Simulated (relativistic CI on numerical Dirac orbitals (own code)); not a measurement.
Method of calculation: Dirac-Coulomb-Breit CI, orbitals from a KLI potential per configuration, model QED (radiative potential, 1s self-energy scaled to tabulated hydrogen-like ionisation energies up to Z = 110 and extrapolated), unscaled Slater integrals (own radial code, finite nucleus).

The strongest absorption lines from the ground level of an ion, among the configurations computed and to levels below about 2850 eV (vacuum wavelength in Å, gf): 7.1794 (0.0025), 10.448 (0.82), 10.465 (1.5), 10.641 (0.02), 10.794 (0.6), 11.144 (0.2), 11.242 (0.0021).

Which ion is it?
A. Fl91+
B. Cf75+
C. Fl93+
D. Fl89+

A. Fl91+ has 23 electrons and the ground level 3s²3p⁶3d⁵ ²D5/2; the strongest line goes to 3s²3p⁵3d⁶ ²D°5/2. The pattern of lines fixes the number of electrons, and along that sequence the line energies rise steadily with the charge (about as its square where n changes within one kind of shell, about linearly where n is kept but much faster in heavy ions where fine structure, which grows about as Z⁴, sets the gap, and irregularly where shells cross), which fixes Z. Configurations outside the model, such as inner-shell arrays, can give stronger lines. At this charge energies of transitions that change n are usually good to better than 1 %, and those within a shell (Δn = 0) to a few per cent.

LS names give the leading component of a level, which can be under half, so a name can repeat, a term be missing and a line seem to break the LS rules.

The calculation behind this needed 1.5 s on one thread (processor not recorded).
